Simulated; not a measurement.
## Group exchange: C2H4 + C3H9NSi → C2H6Si + C3H7N

Gas-phase species: C2H4 `C=C`, singlet; C3H9NSi `C=CCN[SiH3]`, singlet; C2H6Si (vinylsilane) `C=C[SiH3]`, singlet; C3H7N (allylamine) `C=CCN`, singlet. The partners trade H for SiH3: C–H and N–SiH3 bonds give way to C–SiH3 and N–H.

Shapes, held fixed at every level: PBE0-D4/def2-TZVP. Flexible molecules stand in one conformer, not always the lowest. Programs: an electronic-structure code. The zero-point and thermal change to 298 K, harmonic and unscaled (PBE0-D4/def2-TZVP), is +1.1 kJ/mol.

```tsv
level	kind	ΔH(298 K) (kJ/mol)	less CCSD(T)/CBS estimate
r2SCAN-D4/def2-TZVPP	meta-GGA	+52.2	-0.8
B3LYP-D4/def2-TZVPP	global hybrid	+55.4	+2.4
PBE0-D4/def2-TZVPP	global hybrid	+49.7	-3.3
r2SCAN0-D4/def2-TZVPP	global hybrid	+53.4	+0.4
B2PLYP/def2-TZVPP	double hybrid	+53.8	+0.8
MP2/def2-SVP	perturbation theory	+54.3	+1.3
CCSD(T)/def2-SVP	coupled cluster or CI	+52.1	-0.9
CCSD(T)/CBS estimate	coupled cluster or CI	+53.0	0.0
```

The highest level, CCSD(T)/CBS estimate, gives ΔH(298 K) = +53.0 kJ/mol; the levels span +49.7 to +55.4. The column of differences is taken from that level and isn't an error. No measured value is set beside it here. The CBS estimate extrapolates MP2 from def2-TZVPP and def2-QZVPP and adds CCSD(T) − MP2 in the triple-zeta set, cores frozen.

Cost: 36 timed runs behind this (inputs of 6 to 14 atoms) took 0.35 s to 5.4 min of wall time each (median 3.4 s), on 2 to 4 threads of AMD EPYC 7R13 (where recorded), plus one NVIDIA H100 GPU for one of the runs. Some hosts and some GPUs were shared with other jobs. The program was a development build.
